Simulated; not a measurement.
Results of a calculation; reference values are marked as such.
All-electron atom: Es IV in [Rn] 5f10. Level of theory: scalar-relativistic Kohn-Sham, SCAN, spin-polarised, spherical densities, finite nucleus; open shells are filled with parallel spins first (spin-orbit coupling, left out, can overturn this in heavy ions); meta-GGA in the generalised Kohn-Sham scheme; Fermi nuclear charge, rms radius 5.85 fm (estimated from 0.836 A^(1/3) + 0.57 fm) (a radial shooting solver on a logarithmic mesh with Libxc functionals).

Local quantities along the radius. ELF = 1/(1 + alpha^2) is the electron localisation function; alpha = (tau - tau_W)/tau_unif compares the Pauli kinetic energy density with that of the uniform gas (summed over spins). tau is taken from the large components.

| r (bohr) | ELF | alpha |
|---|---|---|
| 0.001292 | 0.999 | 0.02337 |
| 0.001766 | 0.999 | 0.02967 |
| 0.002393 | 0.998 | 0.03974 |
| 0.003269 | 0.997 | 0.05803 |
| 0.004466 | 0.991 | 0.09383 |
| 0.006102 | 0.971 | 0.1718 |
| 0.008336 | 0.887 | 0.3577 |
| 0.01139 | 0.619 | 0.7842 |
| 0.01556 | 0.355 | 1.349 |
| 0.02125 | 0.410 | 1.199 |
| 0.02904 | 0.670 | 0.7024 |
| 0.03935 | 0.740 | 0.5932 |
| 0.05376 | 0.497 | 1.006 |
| 0.07345 | 0.371 | 1.302 |
| 0.1003 | 0.659 | 0.7189 |
| 0.1371 | 0.596 | 0.8239 |
| 0.1873 | 0.325 | 1.443 |
| 0.2558 | 0.673 | 0.6974 |
| 0.3495 | 0.591 | 0.8322 |
| 0.4775 | 0.309 | 1.495 |
| 0.6471 | 0.638 | 0.7525 |
| 0.8841 | 0.495 | 1.009 |
| 1.208 | 0.466 | 1.071 |
| 1.65 | 0.550 | 0.9040 |
| 2.254 | 0.316 | 1.473 |
| 3.08 | 0.032 | 5.514 |
| 4.207 | 0.000 | 51.41 |
| 5.748 | 0.000 | 1220 |

On this mesh the ELF has minima near r = 0.018, 0.063, 0.19, 0.48, 1.0 bohr, which separate the shells, and maxima near 0.039 (0.74), 0.12 (0.70), 0.30 (0.71), 0.65 (0.64), 1.7 (0.55).

Self-consistent cycle (total energy in hartree, residual of the potential): 1: -33763.49461, 3e+01; 2: -33791.77960, 1e+01; 3: -33797.66698, 2e+00; 4: -33797.63048, 1e+00; 5: -33797.88601, 2e-01; 6: -33797.93568, 2e-02; 7: -33797.94062, 5e-03; 8: -33797.94164, 7e-04; 9: -33797.94139, 1e-04; 10: -33797.94139, 2e-05; 11: -33797.94139, 2e-05; 12: -33797.94139, 3e-06.

Time and hardware: the calculation behind this took 0.44 s (wall time) on one thread of Arm Neoverse N1. The host was shared with other jobs.
